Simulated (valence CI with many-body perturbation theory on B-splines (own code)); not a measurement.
The numbers below are computed, except where a source is named.
## From CI to CI+MBPT in Cn LXXX

Method: configuration interaction combined with many-body perturbation theory (CI+MBPT): five valence electrons over a frozen Dirac-Fock core [Ar] 3d10, a basis of 9 s, 9 p, 8 d, 6 f, 3 g, 1 h functions for each j, with the one-electron correlation potential Σ1 (screened to all orders), the two-electron term Σ2, the three-electron term Σ3, Breit, model QED; selected single and double excitations, second order for the rest (own B-spline code, finite nucleus).

No measured spectrum was set against this ion. As an estimate, large intervals hold to a few tenths of a per cent, small ones and those within an open d or f shell to about a per cent. Among the levels kept, up to 610 cm⁻¹ of a level comes from second order outside the variational space, and about a tenth of that is noise between levels of different J, which matters for small intervals. The start configuration was taken from a lighter ion of the sequence.

Each rung adds one term. CI alone is the Dirac-Coulomb CI over the frozen core; QED comes last and gives the full result, which names the levels. Energies are above (4s^2 4p1/2^2 4p3/2) J=3/2 on the same rung, in eV.

Levels are named by their leading jj configuration (3d3/2^4 stands for four electrons in 3d with j = 3/2), which in mixed levels can hold well under half, so a name can repeat and another be missing. Letters in brackets count levels of one name in rising energy.

| Level | CI alone | + Σ1 | + Σ2 | + Σ3 | + Breit | Full |
| --- | --- | --- | --- | --- | --- | --- |
| (4s^2 4p1/2^2 4d3/2) J=3/2 | 301.8 | 301.4 | 301.0 | 301.0 | 300.9 | 298.9 |
| (4s^2 4p1/2^2 4d5/2) J=5/2 | 488.5 | 488.3 | 487.3 | 487.3 | 484.6 | 482.9 |
| (4s^2 4p1/2^2 4f5/2) J=5/2 | 808.1 | 807.8 | 806.8 | 806.5 | 802.7 | 800.5 |
| (4s^2 4p1/2^2 4f7/2) J=7/2 | 868.8 | 868.7 | 867.8 | 867.5 | 861.9 | 859.9 |
| (4s^2 4p1/2 4p3/2^2) J=3/2 | 946.8 | 947.8 | 948.6 | 948.7 | 938.4 | 938.4 |
| (4s^2 4p1/2 4p3/2^2) J=5/2 | 956.1 | 957.0 | 957.8 | 957.8 | 947.2 | 947.2 |
| (4s^2 4p1/2 4p3/2^2) J=1/2 | 968.2 | 969.2 | 969.8 | 969.8 | 959.7 | 959.6 |
| (4s 4p1/2^2 4p3/2^2) J=5/2 | 1160.5 | 1161.1 | 1161.7 | 1161.8 | 1157.4 | 1151.6 |
| (4s 4p1/2^2 4p3/2^2) J=1/2 | 1188.1 | 1188.7 | 1188.8 | 1188.9 | 1184.7 | 1179.0 |
| (4s 4p1/2^2 4p3/2^2) J=3/2 | 1190.1 | 1190.7 | 1190.5 | 1190.6 | 1185.9 | 1180.4 |
| (4s^2 4p1/2 4p3/2 4d3/2) J=5/2 [a] | 1246.3 | 1246.7 | 1247.3 | 1247.3 | 1236.6 | 1234.6 |
| (4s^2 4p1/2 4p3/2 4d3/2) J=3/2 [a] | 1248.2 | 1248.7 | 1249.1 | 1249.2 | 1238.7 | 1236.6 |
| (4s^2 4p1/2 4p3/2 4d3/2) J=1/2 [a] | 1248.0 | 1248.5 | 1249.0 | 1249.1 | 1238.7 | 1236.7 |
| (4s^2 4p1/2 4p3/2 4d3/2) J=7/2 | 1256.4 | 1256.8 | 1257.3 | 1257.4 | 1246.3 | 1244.3 |
| (4s^2 4p1/2 4p3/2 4d3/2) J=5/2 [b] | 1284.3 | 1284.7 | 1284.0 | 1284.0 | 1273.3 | 1271.3 |
| (4s^2 4p1/2 4p3/2 4d3/2) J=3/2 [b] | 1289.0 | 1289.4 | 1288.3 | 1288.3 | 1278.1 | 1275.7 |
| (4s^2 4p1/2 4p3/2 4d3/2) J=1/2 [b] | 1289.9 | 1290.4 | 1289.4 | 1289.4 | 1279.2 | 1277.0 |
| (4s^2 4p1/2 4p3/2 4d5/2) J=7/2 [a] | 1417.8 | 1418.5 | 1419.0 | 1419.1 | 1406.1 | 1404.4 |
| (4s^2 4p1/2 4p3/2 4d5/2) J=9/2 | 1428.5 | 1429.3 | 1429.8 | 1429.8 | 1416.2 | 1414.5 |

Q: How does the ionisation energy move along the ladder, and which term matters most?

A: CI alone 6600.5, + Σ1 6602.3, + Σ2 6603.2, + Σ3 6602.7, + Breit 6595.8, + QED 6594.1 eV. The largest step is Breit, -6.9 eV.

The run behind this took 5.6 min of wall time on one thread of AMD EPYC 7R43 (Zen 3). The host was shared, so the time is rough.
